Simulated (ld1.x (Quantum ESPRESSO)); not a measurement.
## Building the PAW potential for germanium (PBE, scalar-relativistic).

* Element: Ge (Z = 32)
* Generator: ld1.x (Quantum ESPRESSO) 7.5
* Type: PAW
* Functional: PBE
* Relativity: scalar-relativistic
* Frozen core: [Ar] 3d10
* Valence charge: 4
* Reference configuration: 4s2 4p2
* Partial waves: 4s (bound): rcut 1.05, rcutus 1.30 bohr; 4s channel at -0.1 Ry: rcut 1.05, rcutus 1.30 bohr; 4p (bound): rcut 1.75, rcutus 2.40 bohr; 4p channel at 0.5 Ry: rcut 1.75, rcutus 2.40 bohr; 4d channel at 0.05 Ry: rcut 1.80, rcutus 2.30 bohr
* Local potential: all-electron potential smoothed inside 1.30 bohr (lloc = -1)
* Core correction: Bessel-smoothed model core inside 0.65 bohr
* Augmentation charge: GAUSS, radius 1.00 bohr

All-electron outer shells of the reference configuration (PBE, scalar-relativistic, ld1.x):

```
shell  level (eV)  outermost node (bohr)  outermost maximum (bohr)
   3p     -115.62                   0.23                      0.54
   3d      -29.31                      –                      0.50
   4s      -11.73                   0.77                      1.75
   4p       -3.90                   0.82                      2.22
```

Problem. Is a potential produced?

Solution. No. ld1.x (Quantum ESPRESSO) 7.5 stopped with "new_paw_hamiltonian: negative rho": the spherical valence density built from the smooth waves and the augmentation charge turned negative at some radius.

Cost: the calculation behind this lasted 0.15 s of wall time on one thread (processor not recorded).
